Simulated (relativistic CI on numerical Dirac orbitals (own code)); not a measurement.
## Level scheme of Am42+

Method of calculation: Dirac-Coulomb-Breit CI, orbitals from a KLI potential per configuration, model QED, unscaled Slater integrals (own radial code, finite nucleus).

Configurations in the expansion (outside the closed core [Ar] 3d10 4p6 4d10): 4s²4f⁷, 4s²4f⁶5s, 4s²4f⁵5s², 4s4f⁸, 4f⁹, 4f⁷5s². Levels of other configurations are missing.

The lowest level is 4s²4f⁷ ⁶P°7/2, with 24 % of that term; Hund's rules for 4s²4f⁷ give ⁸S° with J = 7/2, of which the calculation keeps J, while another term leads.

```csv
No.,Configuration,Term,J,E (cm⁻¹),%,Landé g,jj configuration (%)
1,4s²4f⁷,⁶P°,7/2,0,24,1.465,4f7/2 (72)
2,4s²4f⁷,⁸S°,7/2,78200,28,1.267,4f5/2^5 4f7/2^2 (54)
3,4s²4f⁷,⁴D°,5/2,130220,20,1.311,4f5/2^5 4f7/2^2 (88)
4,4s²4f⁷,⁴H°,9/2,132555,23,1.122,4f5/2^5 4f7/2^2 (95)
5,4s²4f⁷,⁴K°,17/2,144595,32,1.110,4f5/2^5 4f7/2^2 (91)
6,4s²4f⁷,⁴H°,7/2,153280,16,1.160,4f5/2^5 4f7/2^2 (67)
7,4s²4f⁷,⁶I°,11/2,160543,19,1.087,4f5/2^5 4f7/2^2 (85)
8,4s²4f⁷,⁶P°,3/2,164351,29,1.817,4f5/2^5 4f7/2^2 (69)
9,4s²4f⁷,⁴H°,13/2,167314,20,1.087,4f5/2^5 4f7/2^2 (86)
10,4s²4f⁷,⁶F°,9/2,178530,15,1.139,4f5/2^5 4f7/2^2 (83)
11,4s²4f⁷,⁶I°,15/2,182912,27,1.131,4f5/2^5 4f7/2^2 (72)
12,4s²4f⁷,⁴D°,7/2,198215,23,1.266,4f5/2^4 4f7/2^3 (45)
13,4s²4f⁷,⁶D°,5/2,202348,19,1.095,4f5/2^5 4f7/2^2 (69)
14,4s²4f⁷,⁶G°,11/2,204264,22,1.170,4f5/2^5 4f7/2^2 (81)
15,4s²4f⁷,⁴H°,13/2,219905,20,1.140,4f5/2^5 4f7/2^2 (81)
16,4s²4f⁷,⁴D°,3/2,227426,30,0.836,4f5/2^5 4f7/2^2 (63)
17,4s²4f⁷,⁴G°,7/2,227682,20,1.059,4f5/2^5 4f7/2^2 (73)
18,4s²4f⁷,⁶D°,9/2,231186,27,1.196,4f5/2^4 4f7/2^3 (84)
19,4s²4f⁷,⁶I°,17/2,240293,36,1.063,4f5/2^4 4f7/2^3 (88)
20,4s²4f⁷,⁴D°,1/2,246435,55,0.453,4f5/2^5 4f7/2^2 (65)
21,4s²4f⁷,⁶P°,5/2,247109,38,1.332,4f5/2^4 4f7/2^3 (72)
22,4s²4f⁷,⁶I°,11/2,248899,38,1.114,4f5/2^4 4f7/2^3 (81)
23,4s²4f⁷,⁶D°,7/2,253075,26,1.085,4f5/2^4 4f7/2^3 (72)
24,4s²4f⁷,⁴G°,9/2,254000,21,1.039,4f5/2^5 4f7/2^2 (69)
25,4s²4f⁷,⁶I°,13/2,258274,42,1.106,4f5/2^4 4f7/2^3 (73)
26,4s²4f⁷,⁶I°,15/2,263262,31,1.113,4f5/2^4 4f7/2^3 (67)
27,4s²4f⁷,⁶D°,3/2,265195,21,1.446,4f5/2^4 4f7/2^3 (84)
28,4s²4f⁷,⁶D°,1/2,268507,57,2.103,4f5/2^4 4f7/2^3 (76)
29,4s²4f⁷,⁴N°,19/2,272101,34,1.044,4f5/2^4 4f7/2^3 (98)
30,4s²4f⁷,²O°,23/2,272282,40,1.053,4f5/2^4 4f7/2^3 (98)
31,4s²4f⁷,²F°,5/2,279938,29,0.847,4f5/2^4 4f7/2^3 (54)
32,4s²4f⁷,⁴H°,13/2,281621,28,1.074,4f5/2^4 4f7/2^3 (95)
33,4s²4f⁷,⁴G°,9/2,282107,22,1.112,4f5/2^4 4f7/2^3 (85)
34,4s²4f⁷,⁴K°,11/2,286815,27,1.057,4f5/2^4 4f7/2^3 (92)
35,4s²4f⁷,⁶G°,7/2,286965,31,1.107,4f5/2^4 4f7/2^3 (91)
36,4s²4f⁷,⁴N°,21/2,290726,38,1.048,4f5/2^4 4f7/2^3 (93)
37,4s²4f⁷,⁴L°,15/2,294644,37,1.028,4f5/2^4 4f7/2^3 (88)
38,4s²4f⁷,⁶P°,3/2,295541,23,1.488,4f5/2^4 4f7/2^3 (53)
39,4s²4f⁷,⁴H°,11/2,299262,35,1.082,4f5/2^4 4f7/2^3 (95)
40,4s²4f⁷,⁶D°,5/2,301813,19,0.960,4f5/2^4 4f7/2^3 (72)
41,4s²4f⁷,⁶G°,9/2,304735,22,1.072,4f5/2^4 4f7/2^3 (86)
42,4s²4f⁷,⁶F°,5/2,309630,33,1.093,4f5/2^4 4f7/2^3 (78)
43,4s²4f⁷,⁶G°,11/2,311208,23,1.064,4f5/2^4 4f7/2^3 (86)
44,4s²4f⁷,⁴G°,7/2,313142,33,0.983,4f5/2^4 4f7/2^3 (86)
45,4s²4f⁷,²K°,15/2,313884,24,1.070,4f5/2^4 4f7/2^3 (96)
```

Energies count from the lowest computed level; ° marks odd parity. Filled j subshells are mostly left out of the jj labels.

The mean weight of the leading LS term, summed over parents, in these 45 levels is 28 %, and that of the leading jj configuration (from the same eigenvectors) 79 %, so the LS labels are nominal.

At this charge energies of transitions that change n are usually good to better than 1 %, and those within a shell (Δn = 0) to a few per cent.

LS names give the leading component of a level, which can be under half, so a name can repeat, a term be missing and a line seem to break the LS rules.

Cost: the calculation behind this needed 1.1 s on one thread (processor not recorded).
